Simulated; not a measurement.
Results of a calculation; reference values are marked as such.
Task: Species: Cn11+. Configuration: [Hg] 5f14 6p(1/2: 2, 3/2: 3) 6d(3/2: 2, 5/2: 0) (not the ground configuration). Code: a radial shooting solver on a logarithmic mesh with Libxc functionals. Model: Dirac Kohn-Sham, BLYP, spin-unpolarised, spherical densities, finite nucleus; Fermi nuclear charge, rms radius 6.07 fm (estimated from 0.836 A^(1/3) + 0.57 fm). Some entries of the table are withheld. Estimate them.

orbital,occ.,eigenvalue (hartree),<r^2> (bohr^2),<1/r> (bohr^-1)
1s1/2,2,-7038.435,0.0001410,185.8
2s1/2,2,-1434.811,0.002001,49.81
2p1/2,2,-1399.580,0.001285,50.58
2p3/2,4,-1001.105,0.002433,28.75
3s1/2,2,-388.7371,0.01324,17.44
3p1/2,2,-371.1035,0.01153,(1)
3p3/2,4,-274.8180,0.01750,(2)
3d3/2,4,-246.7511,(3),11.62
3d5/2,6,-230.2923,(4),10.76
4s1/2,2,-115.3022,0.05957,7.411
4p1/2,2,-106.5990,0.05768,7.349
4p3/2,4,-79.18678,0.08173,5.376
4d3/2,4,-65.54788,0.07755,5.209
4d5/2,6,-61.11853,0.08438,4.901
4f5/2,6,-43.21561,0.07226,4.688
4f7/2,8,-41.91310,0.07526,4.573
5s1/2,2,-34.39755,0.2303,(5)
5p1/2,2,-30.49413,0.2385,3.326
5p3/2,4,-22.63711,0.3344,2.561
5d3/2,4,-16.92119,0.3766,2.360
5d5/2,6,-15.80496,0.4100,2.233
6s1/2,2,-11.12609,0.9209,1.551
6p1/2,2,-9.67594,1.027,1.455
5f5/2,6,-9.04863,0.5501,1.878
5f7/2,8,-8.80901,0.5740,1.832
6p3/2,3,-7.85167,1.440,1.161
6d3/2,2,-5.97438,1.903,0.9952
6d5/2,0,-5.75652,2.049,0.9535

Result: 
(1) 3p1/2 <1/r> (bohr^-1): 17.53
(2) 3p3/2 <1/r> (bohr^-1): 11.72
(3) 3d3/2 <r^2> (bohr^2): 0.01280
(4) 3d5/2 <r^2> (bohr^2): 0.01431
(5) 5s1/2 <1/r> (bohr^-1): 3.423

Time and hardware: the calculation behind this took 0.27 s of wall time on one thread (processor not recorded).
